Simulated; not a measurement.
# Nudged elastic band run: C2H6FSbSi

input.yaml

```yaml
crystal:
  periodic: [false, false, false]
  atoms:
    - { symbol: C, position_ang: [1.537723, 0.436045, 1.237098] }
    - { symbol: C, position_ang: [0.764497, -0.357298, 0.489275] }
    - { symbol: F, position_ang: [1.314314, -1.323746, -0.255282] }
    - { symbol: Si, position_ang: [-1.10203, -0.24048, 0.323837] }
    - { symbol: Sb, position_ang: [-1.752225, 0.118932, -2.135693] }
    - { symbol: H, position_ang: [1.084344, 1.229703, 1.85151] }
    - { symbol: H, position_ang: [2.634474, 0.304392, 1.249659] }
    - { symbol: H, position_ang: [-1.731251, -1.528679, 0.788737] }
    - { symbol: H, position_ang: [-1.577672, 0.892786, 1.194124] }
    - { symbol: H, position_ang: [-0.611248, 1.414959, -2.202077] }
    - { symbol: H, position_ang: [-0.495626, -1.003412, -2.520588] }
basis:
  gaussian: { orbitals: def2-SVP }
hamiltonian:
  xc: lda
neb:
  order_check: false
  images: 5
  f_tol: 0.05
  max_iterations: 60
  final_atoms:
    - { symbol: C, position_ang: [1.49106707, 0.16573643, 0.42076029] }
    - { symbol: C, position_ang: [0.40122625, -0.32160311, 1.06210709] }
    - { symbol: F, position_ang: [0.49184472, -0.82069686, 2.29216074] }
    - { symbol: Si, position_ang: [-1.15858248, -1.29049892, 0.03887061] }
    - { symbol: Sb, position_ang: [-1.481337, 0.31504484, -2.01627741] }
    - { symbol: H, position_ang: [1.36039337, 0.66043551, -0.55555425] }
    - { symbol: H, position_ang: [2.49972503, 0.01818095, 0.84139004] }
    - { symbol: H, position_ang: [-0.5877244, 0.28255477, 0.88144995] }
    - { symbol: H, position_ang: [-2.25953467, -0.63006312, 0.89304428] }
    - { symbol: H, position_ang: [-0.77197526, 1.67642704, -1.20738288] }
    - { symbol: H, position_ang: [0.08019737, -0.11231555, -2.62996847] }
  initial_path:
    images:
      - { positions_ang: [[1.537723, 0.436045, 1.237098], [0.764497, -0.357298, 0.489275], [1.314314, -1.323746, -0.255282], [-1.10203, -0.24048, 0.323837], [-1.752225, 0.118932, -2.135693], [1.084344, 1.229703, 1.85151], [2.634474, 0.304392, 1.249659], [-1.731251, -1.528679, 0.788737], [-1.577672, 0.892786, 1.194124], [-0.611248, 1.414959, -2.202077], [-0.495626, -1.003412, -2.520588]] }
      - { positions_ang: [[1.47530525, 0.41243904, 1.07496622], [0.66602501, -0.44871985, 0.55945364], [1.17827044, -1.50685724, 0.14791012], [-1.14818903, -0.29208965, 0.31453728], [-1.68271393, 0.24939591, -2.10913413], [1.0407857, 1.29803269, 1.41091521], [2.54939527, 0.29117541, 1.16061477], [-1.35663044, -1.50542284, 0.8202086], [-1.69155046, 0.77749303, 1.22943298], [-0.5244639, 1.53435916, -2.03470052], [-0.44093391, -0.86660366, -2.55360417]] }
      - { positions_ang: [[1.41288749, 0.38883308, 0.91283443], [0.56755303, -0.5401417, 0.62963229], [1.04222688, -1.68996848, 0.55110225], [-1.19434806, -0.3436993, 0.30523756], [-1.61320285, 0.37985982, -2.08257526], [0.99722739, 1.36636239, 0.97032042], [2.46431654, 0.27795882, 1.07157054], [-0.98200988, -1.48216668, 0.85168019], [-1.80542891, 0.66220006, 1.26474196], [-0.43767981, 1.65375933, -1.86732404], [-0.38624183, -0.72979533, -2.58662034]] }
      - { positions_ang: [[1.35046974, 0.36522712, 0.75070265], [0.46908104, -0.63156355, 0.69981093], [0.90618332, -1.87307972, 0.95429437], [-1.24050709, -0.39530895, 0.29593784], [-1.54369178, 0.51032372, -2.05601638], [0.95366909, 1.43469208, 0.52972563], [2.37923781, 0.26474222, 0.98252631], [-0.60738931, -1.45891052, 0.88315179], [-1.91930737, 0.54690709, 1.30005094], [-0.35089571, 1.77315949, -1.69994756], [-0.33154974, -0.59298699, -2.61963652]] }
      - { positions_ang: [[1.39733552, 0.29873023, 0.64072186], [0.44646278, -0.52824341, 0.82057632], [0.76807045, -1.52228543, 1.40024983], [-1.21319889, -0.69370561, 0.21024877], [-1.52290685, 0.44523076, -2.04277006], [1.08924385, 1.17660656, 0.16796567], [2.41940022, 0.18255513, 0.93548089], [-0.60083434, -0.87842209, 0.88258451], [-2.03271647, 0.15458369, 1.16438206], [-0.49125556, 1.74091534, -1.53575933], [-0.1943007, -0.43276318, -2.6230805]] }
      - { positions_ang: [[1.44420129, 0.23223333, 0.53074108], [0.42384451, -0.42492326, 0.9413417], [0.62995759, -1.17149115, 1.84620529], [-1.18589068, -0.99210226, 0.12455969], [-1.50212192, 0.3801378, -2.02952373], [1.22481861, 0.91852104, -0.19379429], [2.45956262, 0.10036804, 0.88843546], [-0.59427937, -0.29793366, 0.88201723], [-2.14612557, -0.23773971, 1.02871317], [-0.63161541, 1.70867119, -1.37157111], [-0.05705166, -0.27253936, -2.62652449]] }
      - { positions_ang: [[1.49106707, 0.16573643, 0.42076029], [0.40122625, -0.32160311, 1.06210709], [0.49184472, -0.82069686, 2.29216074], [-1.15858248, -1.29049892, 0.03887061], [-1.481337, 0.31504484, -2.01627741], [1.36039337, 0.66043551, -0.55555425], [2.49972503, 0.01818095, 0.84139004], [-0.5877244, 0.28255477, 0.88144995], [-2.25953467, -0.63006312, 0.89304428], [-0.77197526, 1.67642704, -1.20738288], [0.08019737, -0.11231555, -2.62996847]] }
```

Run as:

```bash
$ dft run input.yaml --threads 2 --pin off --max-ram 3072MiB --backend cpu --events-out ev --progress --plain --runs-dir out
```

Output, in part (warnings, iteration lines):

```
NEB end point (image 0): max|allowed force component| = 1.128e-2 eV/Å (the criterion of neb.relax_end_points is 1.000e-2)
NEB end point (image 6): max|allowed force component| = 1.008e-2 eV/Å (the criterion of neb.relax_end_points is 1.000e-2)
NEB iter   1: max|band force component| = 2.968e1 eV/Å  barrier→ = 13.2472 eV  barrier← = 11.5084 eV  Δτ_max = 0.2000 Å  (208 SCF iters)
NEB iter   2: max|band force component| = 1.159e1 eV/Å  barrier→ = 6.5074 eV  barrier← = 4.7687 eV  Δτ_max = 0.2000 Å  (182 SCF iters)
NEB iter   3: max|band force component| = 6.367e0 eV/Å  barrier→ = 4.5656 eV  barrier← = 2.8269 eV  Δτ_max = 0.2000 Å  (181 SCF iters)
NEB iter   4: max|band force component| = 2.977e0 eV/Å  barrier→ = 3.5877 eV  barrier← = 1.8489 eV  Δτ_max = 0.2000 Å  (155 SCF iters)
NEB iter   5: max|band force component| = 1.682e0 eV/Å  barrier→ = 3.0537 eV  barrier← = 1.3150 eV  Δτ_max = 0.1864 Å  (156 SCF iters)
NEB iter   6: max|band force component| = 2.090e0 eV/Å  barrier→ = 2.6823 eV  barrier← = 0.9436 eV  Δτ_max = 0.1016 Å  (154 SCF iters)
NEB iter   7: max|band force component| = 1.288e0 eV/Å  barrier→ = 2.4027 eV  barrier← = 0.6640 eV  Δτ_max = 0.0996 Å  (150 SCF iters)
NEB iter   8: max|band force component| = 5.644e-1 eV/Å  barrier→ = 2.2790 eV  barrier← = 0.5402 eV  Δτ_max = 0.1901 Å  (150 SCF iters)
NEB iter   9: max|band force component| = 9.145e-1 eV/Å  barrier→ = 2.2139 eV  barrier← = 0.4752 eV  Δτ_max = 0.0901 Å  (151 SCF iters)
NEB iter  10: max|band force component| = 7.042e-1 eV/Å  barrier→ = 2.1822 eV  barrier← = 0.4434 eV  Δτ_max = 0.0834 Å  (155 SCF iters)
NEB iter  11: max|band force component| = 1.973e-1 eV/Å  barrier→ = 2.1617 eV  barrier← = 0.4230 eV  CI = image 4  Δτ_max = 0.0970 Å  (153 SCF iters)
NEB iter  12: max|band force component| = 9.562e-1 eV/Å  barrier→ = 2.1950 eV  barrier← = 0.4563 eV  CI = image 4  Δτ_max = 0.0480 Å  (153 SCF iters)
NEB iter  13: max|band force component| = 7.770e-1 eV/Å  barrier→ = 2.2026 eV  barrier← = 0.4639 eV  CI = image 4  Δτ_max = 0.0961 Å  (145 SCF iters)
NEB iter  14: max|band force component| = 6.046e-1 eV/Å  barrier→ = 2.2156 eV  barrier← = 0.4768 eV  CI = image 4  Δτ_max = 0.1889 Å  (152 SCF iters)
NEB iter  15: max|band force component| = 4.439e-1 eV/Å  barrier→ = 2.2165 eV  barrier← = 0.4778 eV  CI = image 4  Δτ_max = 0.1957 Å  (152 SCF iters)
NEB iter  16: max|band force component| = 6.076e-1 eV/Å  barrier→ = 2.2284 eV  barrier← = 0.4897 eV  CI = image 4  Δτ_max = 0.1944 Å  (149 SCF iters)
NEB iter  17: max|band force component| = 7.396e-1 eV/Å  barrier→ = 2.2264 eV  barrier← = 0.4876 eV  CI = image 4  Δτ_max = 0.1000 Å  (149 SCF iters)
NEB iter  18: max|band force component| = 7.576e-1 eV/Å  barrier→ = 2.2153 eV  barrier← = 0.4765 eV  CI = image 4  Δτ_max = 0.0500 Å  (151 SCF iters)
NEB iter  19: max|band force component| = 7.481e-1 eV/Å  barrier→ = 2.2034 eV  barrier← = 0.4647 eV  CI = image 4  Δτ_max = 0.0505 Å  (151 SCF iters)
NEB iter  20: max|band force component| = 7.432e-1 eV/Å  barrier→ = 2.1581 eV  barrier← = 0.4194 eV  CI = image 4  Δτ_max = 0.0505 Å  (154 SCF iters)
NEB iter  21: max|band force component| = 7.211e-1 eV/Å  barrier→ = 2.1606 eV  barrier← = 0.4218 eV  CI = image 4  Δτ_max = 0.1004 Å  (145 SCF iters)
NEB iter  22: max|band force component| = 6.087e-1 eV/Å  barrier→ = 2.1602 eV  barrier← = 0.4214 eV  CI = image 4  Δτ_max = 0.1980 Å  (143 SCF iters)
NEB iter  23: max|band force component| = 2.721e-1 eV/Å  barrier→ = 2.1453 eV  barrier← = 0.4066 eV  CI = image 4  Δτ_max = 0.1983 Å  (156 SCF iters)
NEB iter  24: max|band force component| = 5.500e-1 eV/Å  barrier→ = 2.1285 eV  barrier← = 0.3898 eV  CI = image 4  Δτ_max = 0.0990 Å  (156 SCF iters)
NEB iter  25: max|band force component| = 5.267e-1 eV/Å  barrier→ = 2.1134 eV  barrier← = 0.3747 eV  CI = image 4  Δτ_max = 0.1991 Å  (149 SCF iters)
NEB iter  26: max|band force component| = 6.936e-1 eV/Å  barrier→ = 2.1434 eV  barrier← = 0.4047 eV  CI = image 4  Δτ_max = 0.1965 Å  (159 SCF iters)
NEB iter  27: max|band force component| = 5.154e-1 eV/Å  barrier→ = 2.1575 eV  barrier← = 0.4187 eV  CI = image 4  Δτ_max = 0.1998 Å  (156 SCF iters)
NEB iter  28: max|band force component| = 4.916e-1 eV/Å  barrier→ = 2.1288 eV  barrier← = 0.3901 eV  CI = image 4  Δτ_max = 0.1967 Å  (164 SCF iters)
NEB iter  29: max|band force component| = 4.167e-1 eV/Å  barrier→ = 2.0980 eV  barrier← = 0.3593 eV  CI = image 4  Δτ_max = 0.2000 Å  (158 SCF iters)
NEB iter  30: max|band force component| = 6.469e-1 eV/Å  barrier→ = 2.1278 eV  barrier← = 0.3891 eV  CI = image 4  Δτ_max = 0.1012 Å  (149 SCF iters)
NEB iter  31: max|band force component| = 5.839e-1 eV/Å  barrier→ = 2.1376 eV  barrier← = 0.3989 eV  CI = image 4  Δτ_max = 0.1936 Å  (149 SCF iters)
NEB iter  32: max|band force component| = 3.550e-1 eV/Å  barrier→ = 2.1085 eV  barrier← = 0.3697 eV  CI = image 4  Δτ_max = 0.2000 Å  (147 SCF iters)
NEB iter  33: max|band force component| = 3.868e-1 eV/Å  barrier→ = 2.1336 eV  barrier← = 0.3949 eV  CI = image 4  Δτ_max = 0.2000 Å  (156 SCF iters)
NEB iter  34: max|band force component| = 6.084e-1 eV/Å  barrier→ = 2.1613 eV  barrier← = 0.4226 eV  CI = image 4  Δτ_max = 0.1987 Å  (148 SCF iters)
NEB iter  35: max|band force component| = 8.757e-1 eV/Å  barrier→ = 2.1943 eV  barrier← = 0.4556 eV  CI = image 4  Δτ_max = 0.1976 Å  (151 SCF iters)
NEB iter  36: max|band force component| = 5.992e-1 eV/Å  barrier→ = 2.1620 eV  barrier← = 0.4233 eV  CI = image 4  Δτ_max = 0.1990 Å  (144 SCF iters)
NEB iter  37: max|band force component| = 7.877e-1 eV/Å  barrier→ = 2.1841 eV  barrier← = 0.4454 eV  CI = image 4  Δτ_max = 0.0999 Å  (151 SCF iters)
NEB iter  38: max|band force component| = 6.224e-1 eV/Å  barrier→ = 2.1889 eV  barrier← = 0.4501 eV  CI = image 4  Δτ_max = 0.0977 Å  (152 SCF iters)
NEB iter  39: max|band force component| = 4.103e-1 eV/Å  barrier→ = 2.1807 eV  barrier← = 0.4419 eV  CI = image 4  Δτ_max = 0.1010 Å  (150 SCF iters)
NEB iter  40: max|band force component| = 2.878e-1 eV/Å  barrier→ = 2.1713 eV  barrier← = 0.4325 eV  CI = image 4  Δτ_max = 0.1005 Å  (151 SCF iters)
NEB iter  41: max|band force component| = 2.454e-1 eV/Å  barrier→ = 2.1681 eV  barrier← = 0.4293 eV  CI = image 4  Δτ_max = 0.1004 Å  (147 SCF iters)
NEB iter  42: max|band force component| = 2.459e-1 eV/Å  barrier→ = 2.1620 eV  barrier← = 0.4233 eV  CI = image 4  Δτ_max = 0.1002 Å  (148 SCF iters)
NEB iter  43: max|band force component| = 3.243e-1 eV/Å  barrier→ = 2.1496 eV  barrier← = 0.4109 eV  CI = image 4  Δτ_max = 0.0501 Å  (148 SCF iters)
NEB iter  44: max|band force component| = 3.377e-1 eV/Å  barrier→ = 2.1437 eV  barrier← = 0.4050 eV  CI = image 4  Δτ_max = 0.0501 Å  (153 SCF iters)
NEB iter  45: max|band force component| = 3.263e-1 eV/Å  barrier→ = 2.1367 eV  barrier← = 0.3980 eV  CI = image 4  Δτ_max = 0.0501 Å  (154 SCF iters)
NEB iter  46: max|band force component| = 3.133e-1 eV/Å  barrier→ = 2.1267 eV  barrier← = 0.3880 eV  CI = image 4  Δτ_max = 0.0502 Å  (153 SCF iters)
NEB iter  47: max|band force component| = 3.295e-1 eV/Å  barrier→ = 2.1146 eV  barrier← = 0.3759 eV  CI = image 4  Δτ_max = 0.0501 Å  (153 SCF iters)
NEB iter  48: max|band force component| = 3.844e-1 eV/Å  barrier→ = 2.1016 eV  barrier← = 0.3629 eV  CI = image 4  Δτ_max = 0.0506 Å  (154 SCF iters)
NEB iter  49: max|band force component| = 4.231e-1 eV/Å  barrier→ = 2.0866 eV  barrier← = 0.3478 eV  CI = image 4  Δτ_max = 0.0500 Å  (154 SCF iters)
NEB iter  50: max|band force component| = 4.403e-1 eV/Å  barrier→ = 2.0688 eV  barrier← = 0.3300 eV  CI = image 4  Δτ_max = 0.0503 Å  (152 SCF iters)
NEB iter  51: max|band force component| = 4.124e-1 eV/Å  barrier→ = 2.0494 eV  barrier← = 0.3106 eV  CI = image 4  Δτ_max = 0.0502 Å  (147 SCF iters)
NEB iter  52: max|band force component| = 4.632e-1 eV/Å  barrier→ = 2.0289 eV  barrier← = 0.2902 eV  CI = image 4  Δτ_max = 0.0502 Å  (151 SCF iters)
NEB iter  53: max|band force component| = 5.219e-1 eV/Å  barrier→ = 2.0076 eV  barrier← = 0.2689 eV  CI = image 4  Δτ_max = 0.1006 Å  (151 SCF iters)
NEB iter  54: max|band force component| = 6.507e-1 eV/Å  barrier→ = 1.9626 eV  barrier← = 0.2239 eV  CI = image 4  Δτ_max = 0.2000 Å  (148 SCF iters)
NEB iter  55: max|band force component| = 9.948e-1 eV/Å  barrier→ = 1.8655 eV  barrier← = 0.1267 eV  CI = image 4  Δτ_max = 0.2000 Å  (162 SCF iters)
NEB iter  56: max|band force component| = 1.382e0 eV/Å  barrier→ = 1.8187 eV  barrier← = 0.0800 eV  CI = image 4  Δτ_max = 0.1974 Å  (156 SCF iters)
NEB iter  57: max|band force component| = 1.793e0 eV/Å  barrier→ = 2.1724 eV  barrier← = 0.4337 eV  CI = image 4  Δτ_max = 0.1006 Å  (158 SCF iters)
NEB iter  58: max|band force component| = 1.787e0 eV/Å  barrier→ = 2.3380 eV  barrier← = 0.5993 eV  CI = image 4  Δτ_max = 0.1997 Å  (150 SCF iters)
NEB iter  59: max|band force component| = 1.816e0 eV/Å  barrier→ = 2.6199 eV  barrier← = 0.8811 eV  CI = image 4  Δτ_max = 0.1995 Å  (170 SCF iters)
NEB iter  60: max|band force component| = 2.041e0 eV/Å  barrier→ = 2.7762 eV  barrier← = 1.0375 eV  CI = image 4  Δτ_max = 0.2000 Å  (163 SCF iters)
Error: NEB band did not converge after 60 iterations: max|band force component| = 2.04e0 eV/Å (threshold 5.0e-2); raise `neb.max_iterations` in a new run, which can start from the last band evaluated (`neb.initial_path`, with `crystal.atoms` and `neb.final_atoms` set to its first and last images), …
```

It did not converge within its limit. The band didn't meet its force threshold, so its energies are provisional: the largest band force was still 2.04 eV/Å, and over the last iterations the top moved between 2.34 and 2.78 eV. Neighbouring images lie up to 2.8 Å apart, so the band is torn or far too coarse. Inner images lie below an end point, which means an intermediate or an end that isn't the lowest structure nearby.

Final band (atoms are numbered from 1 in the order of the input):

```tsv
image	path coordinate (Å)	energy (kcal/mol)	C2–H8 (Å)
0	0.00	0.0	2.77
1	2.77	2.7	2.75
2	5.54	7.3	2.77
3	8.03	2.5	2.73
4	10.52	64.0	1.27
5	13.19	32.3	1.11
6	15.85	40.1	1.17
```

Run time: 2.8 min on 2 threads of AMD EPYC 9R45 (Zen 5), on a shared host, peak memory 0.18 GiB.
